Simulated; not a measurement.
`[CH3][Al]([GaH2])[Br]` + `C[CH](C)[Zn][F]` → `C[CH](C)[Al]([CH3])[Br]` + `[F][Zn][GaH2]`  (redistribution)

Gas-phase electronic energies from the program, PBE0-D4/def2-TZVP geometries. CBS: MP2 limit from def2 TZ/QZ plus the TZ coupled-cluster correction, frozen cores. DFT in def2-TZVPP. B3LYP here is the variant with VWN-RPA as its local correlation; programs differ in this. HSE06 is defined as in plane-wave codes. For Br, Ga outer-core shells are correlated without core-valence functions, which leaves a few kJ/mol of doubt a bond. Scalar relativity is left out up to krypton. Each species was taken in one conformer, which may not be the lowest.

`[CH3][Al]([GaH2])[Br]`:

Z-matrix (Å, degrees):
```
C
Al 1 1.947
H 1 1.095 2 110.2
H 1 1.093 2 113.0 3 121.2
H 1 1.095 2 110.1 3 -117.6
Ga 2 2.510 1 132.1 3 -121.8
Br 2 2.286 1 115.6 3 58.2
H 6 1.578 2 122.2 1 -91.4
H 6 1.578 2 122.2 1 90.9
```

`C[CH](C)[Zn][F]`:

Cartesian coordinates in Å:
```
C 0.578 0.326 1.225
C -0.365 0.218 0.031
C 0.389 0.373 -1.285
Zn -1.418 -1.413 0.080
F -2.375 -2.888 0.125
H 0.051 0.284 2.182
H 1.328 -0.470 1.227
H 1.125 1.277 1.195
H -1.103 1.026 0.102
H -0.275 0.365 -2.153
H 1.128 -0.421 -1.428
H 0.937 1.324 -1.301
```

`C[CH](C)[Al]([CH3])[Br]`:

Z-matrix (Å, degrees):
```
C
C 1 1.524
H 1 1.092 2 112.3
H 1 1.094 2 111.4 3 119.8
H 1 1.097 2 111.1 3 -120.7
C 2 1.532 1 111.4 3 176.9
Al 2 1.963 1 115.2 3 -57.0
H 2 1.101 1 108.2 3 59.4
H 6 1.095 2 111.5 1 61.2
H 6 1.094 2 112.6 1 -177.9
H 6 1.096 2 111.1 1 -57.6
C 7 1.944 2 124.9 1 -180.0
Br 7 2.277 2 118.4 1 -0.9
H 12 1.094 7 110.8 2 -127.7
H 12 1.093 7 112.5 2 -6.3
H 12 1.095 7 110.5 2 114.4
```

`[F][Zn][GaH2]`:

Cartesian coordinates in Å:
```
F -0.433 3.140 0.304
Zn -0.193 1.396 0.135
Ga 0.135 -0.980 -0.095
H 0.888 -1.804 1.013
H -0.397 -1.752 -1.357
```

**Question.** Is it downhill or uphill in electronic energy at CCSD(T)/CBS, and by how much? (Best estimate.)

**Answer.** The calculation gave: Downhill: ΔE = -45.4 kJ/mol.

**Question.** What do these levels give: B97M-V, B3LYP-D4, CAM-B3LYP-D4, PBE-QIDH, PBE0, B3LYP, HSE06, HF/def2-SVP, CCSD/def2-SVP, CCSD/def2-TZVPP, HF/def2-QZVPP, HF/CBS(def2)? (An estimate is asked.)

**Answer.** Computed: B97M-V -44.4, B3LYP-D4 -46.8, CAM-B3LYP-D4 -48.4, PBE-QIDH -42.6, PBE0 -40.6, B3LYP -43.8, HSE06 -40.4, HF/def2-SVP -59.3, CCSD/def2-SVP -49.5, CCSD/def2-TZVPP -42.3, HF/def2-QZVPP -57.1, HF/CBS(def2) -57.3 kJ/mol.

Largest T1 diagnostic among the species: 0.016.

In def2-TZVPP, CCSD(T) changes the Hartree–Fock value by +15.8 kJ/mol (the triples alone add +2.0 kJ/mol) and MP2 by +15.6 kJ/mol. At CCSD(T), def2-SVP lies −3.0 kJ/mol from the extrapolated value and def2-TZVPP +5.2 kJ/mol. From PBE to PBE0 (25 % exact exchange), in def2-TZVPP and without D4, ΔE moves by −5.3 kJ/mol.

Wall-clock times of runs on species here (5 to 16 atoms): CCSD(T)/def2-SVP single point (2 runs), 1.7 to 2.5 s each on one NVIDIA H100 GPU, with 2 to 3 threads; CAM-B3LYP-D4/def2-TZVPP single point (4 runs), 2.8 to 7.5 s each on 2 to 8 threads, plus one NVIDIA H100 GPU for one of the runs; MP2/def2-QZVPP single point (2 runs), 4.3 to 7.5 s each on one NVIDIA H100 GPU, with 2 to 3 threads; CCSD(T)/def2-TZVPP single point (2 runs), 3.1 to 11 s each on one NVIDIA H100 GPU, with 2 to 3 threads; B97M-V/def2-TZVPP single point (4 runs), 3.8 to 14 s each on 2 to 8 threads, plus one NVIDIA H100 GPU for one of the runs; PBE0-D4/def2-TZVP vibrational analysis (4 runs), 65 s to 2.6 min each on 2 to 8 threads, plus one NVIDIA H100 GPU for 2 of the runs. They ran on various AMD EPYC and Arm Neoverse processors (where recorded). Some hosts and some GPUs were shared, and the program was a development build.
